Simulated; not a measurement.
Reactions of C₃H₆BBr, SMILES `CBC=CBr`.

Calculated with an electronic-structure code (gas phase, PBE0-D4/def2-TZVP geometries, no zero-point term in ΔE). CCSD(T)/CBS is the MP2 limit (def2-TZVPP, def2-QZVPP) plus CCSD(T) − MP2 in def2-TZVPP, frozen cores. This one scheme is used for every species. Double bonds are as drawn, so ΔE can hold a change between cis and trans. For Br outer-core shells are correlated without core-valence functions, which leaves a few kJ/mol of doubt a bond. Scalar relativity is left out up to krypton. One conformer a species, not always the lowest.

Question: Order these by ΔE at CCSD(T)/CBS, lowest first. (Best estimate.)
A. `CB/C=C/Br` + `O[SiH2][SiH3]` → `CBO[SiH2][SiH3]` + `C=CBr`
B. `CB/C=C/Br` + H₂ → `C=CBr` + `BC`
C. `CB/C=C/Br` + CH₃NH₂ → `CBNC` + `C=CBr`
D. `CB/C=C/Br` + H₂O → `CB/C=C/O` + HBr
E. `CB/C=C/Br` + `C=N` → `C=NBC` + `C=CBr`
F. `CB/C=C/Br` + H–F → `F/C=C/Br` + `BC`
G. `CB/C=C/Br` + `OC(F)F` → `CBC(O)(F)F` + `C=CBr`

Answer: C (-119.8 kJ/mol), A (-109.8 kJ/mol), E (-77.9 kJ/mol), D (+3.6 kJ/mol), B (+15.6 kJ/mol), G (+49.5 kJ/mol), F (+128.1 kJ/mol).

Largest T1 diagnostic: 0.014, for `C=NBC`.

Wall-clock times of runs on species here: PBE0-D4/def2-TZVP vibrational analysis (15 runs), 0.15 s to 4.1 min each. They ran on 2 to 4 threads of various AMD EPYC, Arm Neoverse and Intel Xeon processors (where recorded). Some shared hosts; development build.
